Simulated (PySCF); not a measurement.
# Nonlinear optical response: SMILES FC(F)(F)c1ccco1, C$_{5}$H$_{3}$F$_{3}$O

Cartesian coordinates in Å; atom numbers follow the order of the lines, from 1:
```xyz
12

F     2.1094    1.0791    1.2713
C     1.8456    0.2834    0.2316
F     2.4335   -0.8922    0.4530
F     2.4167    0.8394   -0.8388
C     0.3826    0.0811    0.0394
C    -0.3979   -1.0343    0.1002
C    -1.7263   -0.5842   -0.1702
C    -1.6320    0.7616   -0.3697
O    -0.3556    1.1698   -0.2435
H    -0.0617   -2.0463    0.3111
H    -2.6320   -1.1847   -0.2111
H    -2.3600    1.5341   -0.6029
```

The calculation used quadratic response CAM-B3LYP/aug-cc-pVDZ first hyperpolarisability, Taylor convention, gas phase (PySCF 2.14.0). Geometry: PBE0-D3(BJ)/def2-SVP.

Q: Give β for the processes computed.

A: In au, Taylor convention; the vector part is βᵢ = ⅓ Σⱼ (βᵢⱼⱼ + βⱼᵢⱼ + βⱼⱼᵢ); β∥ is 3/5 of the vector part along the dipole, the dipole points from − to +:
| process | λ (nm) | β vector norm | β∥ | β HRS | depolarisation ratio |
| --- | --- | --- | --- | --- | --- |
| static β(0;0,0) | ∞ | 136.0 | -81.6 | 59.6 | 4.22 |
| second harmonic β(−2ω;ω,ω) | 1907 | 138.8 | -83.2 | 61.5 | 4.06 |
| Pockels β(−ω;ω,0) | 1907 | 136.9 | -82.1 | – | – |
| second harmonic β(−2ω;ω,ω) | 1064 | 145.3 | -87.2 | 66.3 | 3.69 |
| Pockels β(−ω;ω,0) | 1064 | 139.0 | -83.4 | – | – |

Q: Which lowest excitations, dipole and polarisabilities go with it?

A: S1 6.12 eV (f = 0.216); S2 6.45 eV (f = 0.007); S3 6.91 eV (f = 0.003); dipole 3.02 D; isotropic α 62.3 au static, 62.5 au at 1907 nm, 62.9 au at 1064 nm, 63.0 au at 953.5 nm, 64.7 au at 532 nm.

Timing: the PySCF run behind this (12 atoms in its input) took 38 s on one thread of Arm Neoverse V2, with a peak memory of 0.91 GiB. The host was shared with other jobs.
